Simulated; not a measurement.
Values are calculated unless marked as measured or tabulated.
Mc, configuration [Rn] 5f14 6d10 7s1 7p4 (a chosen configuration; the ground configuration is not known).

Level of theory: Dirac Kohn-Sham, exchange-only B88, spin-unpolarised, spherical densities, finite nucleus; open shells fill j = l - 1/2 first; Fermi nuclear charge, rms radius 6.1 fm (estimated from 0.836 A^(1/3) + 0.57 fm) (a radial shooting solver on a logarithmic mesh with Libxc functionals).

Energy parts (eV):
part                   energy
total             -1387098.39
kinetic            2045296.30
electron-nucleus  -3901250.62
Hartree             488950.93
exchange            -20095.00

Orbitals (lengths in bohr, moments of r in powers of bohr; r(max) is where P^2 peaks):
[
 {"orbital": "1s1/2", "occ.": "2", "eigenvalue (eV)": "-205906.8", "r(max)": "0.004891", "<r^2>": "0.0001280", "<r>": "0.009320", "<r^4>": "5.249e-08", "small-component weight": "2.20e-01"},
 {"orbital": "2s1/2", "occ.": "2", "eigenvalue (eV)": "-42402.56", "r(max)": "0.03282", "<r^2>": "0.001805", "<r>": "0.03817", "<r^4>": "6.153e-06", "small-component weight": "5.49e-02"},
 {"orbital": "2p1/2", "occ.": "2", "eigenvalue (eV)": "-41462.19", "r(max)": "0.02088", "<r^2>": "0.001140", "<r>": "0.02927", "<r^4>": "3.119e-06", "small-component weight": "5.58e-02"},
 {"orbital": "2p3/2", "occ.": "4", "eigenvalue (eV)": "-28811.19", "r(max)": "0.03349", "<r^2>": "0.002287", "<r>": "0.04324", "<r^4>": "0.00001038", "small-component weight": "4.11e-02"},
 {"orbital": "3s1/2", "occ.": "2", "eigenvalue (eV)": "-11435.97", "r(max)": "0.09505", "<r^2>": "0.01203", "<r>": "0.1017", "<r^4>": "0.0002238", "small-component weight": "1.93e-02"},
 {"orbital": "3p1/2", "occ.": "2", "eigenvalue (eV)": "-10945.33", "r(max)": "0.08598", "<r^2>": "0.01041", "<r>": "0.09356", "<r^4>": "0.0001777", "small-component weight": "1.95e-02"},
 {"orbital": "3p3/2", "occ.": "4", "eigenvalue (eV)": "-7872.294", "r(max)": "0.1103", "<r^2>": "0.01638", "<r>": "0.1185", "<r^4>": "0.0004215", "small-component weight": "1.51e-02"},
 {"orbital": "3d3/2", "occ.": "4", "eigenvalue (eV)": "-7074.346", "r(max)": "0.08314", "<r^2>": "0.01194", "<r>": "0.1008", "<r^4>": "0.0002518", "small-component weight": "1.50e-02"},
 {"orbital": "3d5/2", "occ.": "6", "eigenvalue (eV)": "-6568.398", "r(max)": "0.08898", "<r^2>": "0.01344", "<r>": "0.1074", "<r^4>": "0.0003113", "small-component weight": "1.41e-02"},
 {"orbital": "4s1/2", "occ.": "2", "eigenvalue (eV)": "-3313.480", "r(max)": "0.2108", "<r^2>": "0.05408", "<r>": "0.2183", "<r^4>": "0.004190", "small-component weight": "7.58e-03"},
 {"orbital": "4p1/2", "occ.": "2", "eigenvalue (eV)": "-3066.138", "r(max)": "0.2046", "<r^2>": "0.05209", "<r>": "0.2133", "<r^4>": "0.003982", "small-component weight": "7.54e-03"},
 {"orbital": "4p3/2", "occ.": "4", "eigenvalue (eV)": "-2182.853", "r(max)": "0.2489", "<r^2>": "0.07593", "<r>": "0.2584", "<r^4>": "0.008323", "small-component weight": "5.85e-03"},
 {"orbital": "4d3/2", "occ.": "4", "eigenvalue (eV)": "-1792.331", "r(max)": "0.2348", "<r^2>": "0.07169", "<r>": "0.2494", "<r^4>": "0.007796", "small-component weight": "5.61e-03"},
 {"orbital": "4d5/2", "occ.": "6", "eigenvalue (eV)": "-1654.162", "r(max)": "0.2460", "<r^2>": "0.07835", "<r>": "0.2611", "<r^4>": "0.009257", "small-component weight": "5.28e-03"},
 {"orbital": "4f5/2", "occ.": "6", "eigenvalue (eV)": "-1142.727", "r(max)": "0.2002", "<r^2>": "0.06643", "<r>": "0.2401", "<r^4>": "0.007404", "small-component weight": "4.92e-03"},
 {"orbital": "4f7/2", "occ.": "8", "eigenvalue (eV)": "-1101.715", "r(max)": "0.2049", "<r^2>": "0.06933", "<r>": "0.2455", "<r^4>": "0.008017", "small-component weight": "4.78e-03"},
 {"orbital": "5s1/2", "occ.": "2", "eigenvalue (eV)": "-885.4754", "r(max)": "0.4187", "<r^2>": "0.2072", "<r>": "0.4300", "<r^4>": "0.05949", "small-component weight": "2.92e-03"},
 {"orbital": "5p1/2", "occ.": "2", "eigenvalue (eV)": "-772.2418", "r(max)": "0.4210", "<r^2>": "0.2132", "<r>": "0.4352", "<r^4>": "0.06389", "small-component weight": "2.82e-03"},
 {"orbital": "5p3/2", "occ.": "4", "eigenvalue (eV)": "-514.2885", "r(max)": "0.5030", "<r^2>": "0.3062", "<r>": "0.5223", "<r^4>": "0.1316", "small-component weight": "2.13e-03"},
 {"orbital": "5d3/2", "occ.": "4", "eigenvalue (eV)": "-347.9039", "r(max)": "0.5175", "<r^2>": "0.3412", "<r>": "0.5488", "<r^4>": "0.1694", "small-component weight": "1.88e-03"},
 {"orbital": "5d5/2", "occ.": "6", "eigenvalue (eV)": "-312.1252", "r(max)": "0.5399", "<r^2>": "0.3730", "<r>": "0.5740", "<r^4>": "0.2025", "small-component weight": "1.75e-03"},
 {"orbital": "5f5/2", "occ.": "6", "eigenvalue (eV)": "-114.1341", "r(max)": "0.5727", "<r^2>": "0.4893", "<r>": "0.6503", "<r^4>": "0.3888", "small-component weight": "1.32e-03"},
 {"orbital": "5f7/2", "occ.": "8", "eigenvalue (eV)": "-106.1961", "r(max)": "0.5846", "<r^2>": "0.5127", "<r>": "0.6655", "<r^4>": "0.4280", "small-component weight": "1.27e-03"},
 {"orbital": "6s1/2", "occ.": "2", "eigenvalue (eV)": "-174.0742", "r(max)": "0.8204", "<r^2>": "0.8331", "<r>": "0.8650", "<r^4>": "0.9653", "small-component weight": "9.10e-04"},
 {"orbital": "6p1/2", "occ.": "2", "eigenvalue (eV)": "-131.4435", "r(max)": "0.8553", "<r^2>": "0.9348", "<r>": "0.9146", "<r^4>": "1.238", "small-component weight": "8.15e-04"},
 {"orbital": "6p3/2", "occ.": "4", "eigenvalue (eV)": "-73.9636", "r(max)": "1.044", "<r^2>": "1.443", "<r>": "1.136", "<r^4>": "2.995", "small-component weight": "5.41e-04"},
 {"orbital": "6d3/2", "occ.": "4", "eigenvalue (eV)": "-24.0348", "r(max)": "1.217", "<r^2>": "2.290", "<r>": "1.417", "<r^4>": "8.400", "small-component weight": "3.45e-04"},
 {"orbital": "6d5/2", "occ.": "6", "eigenvalue (eV)": "-19.0770", "r(max)": "1.288", "<r^2>": "2.639", "<r>": "1.518", "<r^4>": "11.39", "small-component weight": "3.01e-04"},
 {"orbital": "7s1/2", "occ.": "1", "eigenvalue (eV)": "-17.7299", "r(max)": "1.814", "<r^2>": "4.781", "<r>": "2.062", "<r^4>": "34.42", "small-component weight": "1.64e-04"},
 {"orbital": "7p1/2", "occ.": "2", "eigenvalue (eV)": "-8.1220", "r(max)": "2.081", "<r^2>": "7.127", "<r>": "2.496", "<r^4>": "83.39", "small-component weight": "1.09e-04"},
 {"orbital": "7p3/2", "occ.": "2", "eigenvalue (eV)": "-2.8657", "r(max)": "2.878", "<r^2>": "15.67", "<r>": "3.662", "<r^4>": "442.1", "small-component weight": "4.65e-05"}
]

The highest occupied level is 7p3/2 at -2.866 eV. The electron density at the nucleus is 4.611e+07 e/bohr^3. Summed over all electrons, <r^2> = 99.85 bohr^2, which gives a Langevin (diamagnetic) susceptibility term of -79.1 x 10^-6 cm^3/mol.

The run behind this took 0.21 s of wall time on one thread (processor not recorded).
